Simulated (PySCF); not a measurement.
C₃H₁₀BNS, singlet, geometry from GFN2-xTB; CASSCF(2,3)/STO-3G in PySCF.

Starting point, a job that works:

The PySCF input:
```python
from pyscf import gto, scf, mcscf
import numpy

mol = gto.Mole()
mol.atom = '''
    B    -0.43761317   -0.19747437    0.88051463
    H    -0.83196375   -0.41671526    1.96177922
    N     0.21313484    1.00470453    0.63892659
    C     0.58141616    1.88957128    1.72511382
    C     0.59299309    1.56722647   -0.63896707
    H     1.66325896    2.05585628    1.72591320
    H     0.08573609    2.85917667    1.61416357
    H     0.29356839    1.45391511    2.67706996
    H     0.30319915    2.62172569   -0.67207866
    H     1.67631680    1.51068447   -0.79390254
    H     0.08597102    1.05387195   -1.44844938
    S    -0.81141605   -1.54731600   -0.26074825
    C     0.30294612   -1.45958507   -1.71581868
    H    -0.14261775   -0.86142363   -2.50530457
    H     0.41241284   -2.48254183   -2.06248754
    H     1.26876500   -1.06632914   -1.42175913
'''
mol.basis = 'sto-3g'
mol.verbose = 4
mol.build()

mf = scf.RHF(mol)
mf.kernel()
mc = mcscf.CASSCF(mf, 3, 2)
mc.fix_spin_(ss=0.0)
mc.kernel()
occ = numpy.linalg.eigvalsh(mc.fcisolver.make_rdm1(mc.ci, mc.ncas, mc.nelecas))[::-1]
ss = mc.fcisolver.spin_square(mc.ci, mc.ncas, mc.nelecas)[0]
print('natural occupations', occ.round(4), ' <S^2>', round(ss, 4))
```

It converges to -589.41422 Eh.

Edit:
```diff
 mf.kernel()
-mc = mcscf.CASSCF(mf, 3, 2)
+mc = mcscf.CASSCF(mf, 45, 2)
 mc.fix_spin_(ss=0.0)
```

Q: What happens when this is run?

A: The active space reaches past the basis. The run stops with an error: `AssertionError`.

Edit:
```diff
 mc.fix_spin_(ss=0.0)
+mc.max_cycle_macro = 1
 mc.kernel()
```

Q: Predict the outcome of the edited job.

A: max_cycle_macro is too small. The run doesn't converge: `1-step CASSCF not converged,   1 macro ( 21 JK   4 micro) steps`.

Edit:
```diff
 mf.kernel()
-mc = mcscf.CASSCF(mf, 3, 2)
+mc = mcscf.CASSCF(mf, 2, 3)
 mc.fix_spin_(ss=0.0)
```

Q: Predict the outcome of the edited job.

A: The numbers of orbitals and electrons are swapped; PySCF takes orbitals first. The run stops with an error: `AssertionError`.
